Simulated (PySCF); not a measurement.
A mixed set of molecules.

All values: CAM-B3LYP/def2-SVPD (PySCF) at PBE0-D3(BJ)/def2-SVP geometries, gas phase, one conformer each. Core orbitals are frozen in the response; Δα² is half the sum of the squared differences of the principal polarisabilities. The calculation is non-relativistic, for germanium and selenium too.

Question: Rank by polarisability anisotropy Δα, highest first.
A. `[CH3:1][O:2][CH2:3][c:4]1[cH:5][n:6][o:7][cH:8]1` with C1–O2–C3–C4 -73°, O2–C3–C4–C5 147°
B. `Cl[C](Cl)(Cl)[GeH3]`
C. `[H]/[N:9]=[CH:8]\[c:7]1[cH:6][cH:5][c:4]([CH:2]([CH3:1])[CH3:3])[se:10]1` with C1–C2–C4–C5 117°, C6–C7–C8–N9 180°
D. `[OH:1][SiH:2]1[NH:3][SiH2:4][NH:5]1` with H–O1–Si2–N3 50°
E. `[O:1]=[C:2]([OH:3])[c:4]1[cH:5][cH:6][cH:7][se:8]1` with O1–C2–O3–H 0°, O1–C2–C4–C5 -2° (2-selenophenecarboxylic acid)
F. `[CH3:1][SiH:2]([PH2:3])[PH2:4]` with C1–Si2–P3–H 73° and 167°, C1–Si2–P4–H 46° and -48°

Answer: C (10.44 Å³), E (7.90 Å³), F (3.66 Å³), A (3.19 Å³), D (2.36 Å³), B (0.04 Å³).

Question: Rank by dipole moment, lowest first.
A. `[CH3:1][O:2][CH2:3][c:4]1[cH:5][n:6][o:7][cH:8]1` with C1–O2–C3–C4 -73°, O2–C3–C4–C5 147°
B. `[O:1]=[C:2]([OH:3])[c:4]1[cH:5][cH:6][cH:7][se:8]1` with O1–C2–O3–H 0°, O1–C2–C4–C5 -2° (2-selenophenecarboxylic acid)
C. `[OH:1][SiH:2]1[NH:3][SiH2:4][NH:5]1` with H–O1–Si2–N3 50°
D. `Cl[C](Cl)(Cl)[GeH3]`
E. `[H]/[N:9]=[CH:8]\[c:7]1[cH:6][cH:5][c:4]([CH:2]([CH3:1])[CH3:3])[se:10]1` with C1–C2–C4–C5 117°, C6–C7–C8–N9 180°
F. `[CH3:1][SiH:2]([PH2:3])[PH2:4]` with C1–Si2–P3–H 73° and 167°, C1–Si2–P4–H 46° and -48°

Answer: C (1.28 D), F (1.54 D), D (1.75 D), B (2.14 D), A (2.71 D), E (4.15 D).

Question: Rank by HOMO–LUMO gap, highest first.
A. `O[SiH]1N[SiH2]N1`
B. `[H]/N=C\c1ccc(C(C)C)[se]1`
C. `Cl[C](Cl)(Cl)[GeH3]`
D. `O=C(O)c1ccc[se]1`
E. `C[SiH](P)P`

Answer: C (9.83 eV), A (9.63 eV), E (9.47 eV), D (7.71 eV), B (7.27 eV).

All values together:

```
                   SMILES   formula  μ (D)  HOMO (eV)  LUMO (eV)  α (Å³)  Δα (Å³)  electrons  α per electron (Å³)  ΔSCF removal energy (eV)
[H]/N=C\c1ccc(C(C)C)[se]1  C8H11NSe   4.15      -7.95      -0.68   19.27    10.44        100                0.193                      8.45
         O[SiH]1N[SiH2]N1  H6N2OSi2   1.28      -8.75       0.88    9.72     2.36         56                0.174                      9.52
               C[SiH](P)P   CH8P2Si   1.54      -8.69       0.78   14.34     3.66         58                0.247                      9.45
         O=C(O)c1ccc[se]1  C5H4O2Se   2.14      -8.54      -0.83   13.27     7.90         84                0.158                         –
               COCc1cnoc1   C5H7NO2   2.71      -9.00       0.44   10.39     3.19         60                0.173                         –
      Cl[C](Cl)(Cl)[GeH3]  CH3Cl3Ge   1.75      -9.82       0.01   12.60     0.04         92                0.137                     10.58
```

Conformers: `[H]/[N:9]=[CH:8]\[c:7]1[cH:6][cH:5][c:4]([CH:2]([CH3:1])[CH3:3])[se:10]1` with C1–C2–C4–C5 117°, C6–C7–C8–N9 180°; `[OH:1][SiH:2]1[NH:3][SiH2:4][NH:5]1` with H–O1–Si2–N3 50°; `[CH3:1][SiH:2]([PH2:3])[PH2:4]` with C1–Si2–P3–H 73° and 167°, C1–Si2–P4–H 46° and -48°; `[O:1]=[C:2]([OH:3])[c:4]1[cH:5][cH:6][cH:7][se:8]1` with O1–C2–O3–H 0°, O1–C2–C4–C5 -2°; `[CH3:1][O:2][CH2:3][c:4]1[cH:5][n:6][o:7][cH:8]1` with C1–O2–C3–C4 -73°, O2–C3–C4–C5 147°.

A dash marks a removal energy that wasn't run or isn't settled.

Question: How closely does the mean polarisability follow the number of electrons in this set?

Answer: The correlation coefficient is 0.70; α per electron runs from 0.137 to 0.247 Å³.

Run times: 6 timed runs behind this (TDDFT CAM-B3LYP/def2-SVPD; inputs of 8 to 21 atoms) needed 50 s to 11 min of wall time each (median 91 s), on one thread (processor not recorded).
